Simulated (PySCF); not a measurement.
**HAt, PBE0: how much the basis matters**

PySCF, UKS reference; singlet, unpaired electrons none; De to H + At without counterpoise correction.

```tsv
basis	relativity	functions	Re (Å)	ωe (cm⁻¹)	De (eV)	μ (D)
cc-pVDZ/cc-pVDZ-PP	scalar-relativistic core potentials	28	1.706	2176	3.01	-0.21
def2-SVP	scalar-relativistic core potentials	31	1.707	2171	3.00	-0.19
def2-SVPD	scalar-relativistic core potentials	43	1.706	2173	3.02	-0.09
cc-pVTZ/cc-pVTZ-PP	scalar-relativistic core potentials	53	1.703	2180	3.05	-0.13
def2-TZVP	scalar-relativistic core potentials	56	1.699	2182	3.05	-0.14
x2c-TZVPPall	spin-free X2C	97	1.696	2189	3.09	-0.14
```

(1) How does each smaller set differ from the one with most functions, x2c-TZVPPall?

A positive dipole means H(−)At(+). Spin–orbit coupling is left out, which matters for elements this heavy, above all for dissociation energies.

## Answers

(1) cc-pVDZ/cc-pVDZ-PP: +1.0 pm, -0.6 % in ωe, -0.08 eV in De; def2-SVP: +1.1 pm, -0.8 % in ωe, -0.09 eV in De; def2-SVPD: +1.0 pm, -0.7 % in ωe, -0.07 eV in De; cc-pVTZ/cc-pVTZ-PP: +0.7 pm, -0.4 % in ωe, -0.04 eV in De; def2-TZVP: +0.3 pm, -0.3 % in ωe, -0.04 eV in De. All at PBE0; the set with most functions is neither the basis-set limit nor always the best. The rows treat relativity differently, so the differences are not basis effects alone.
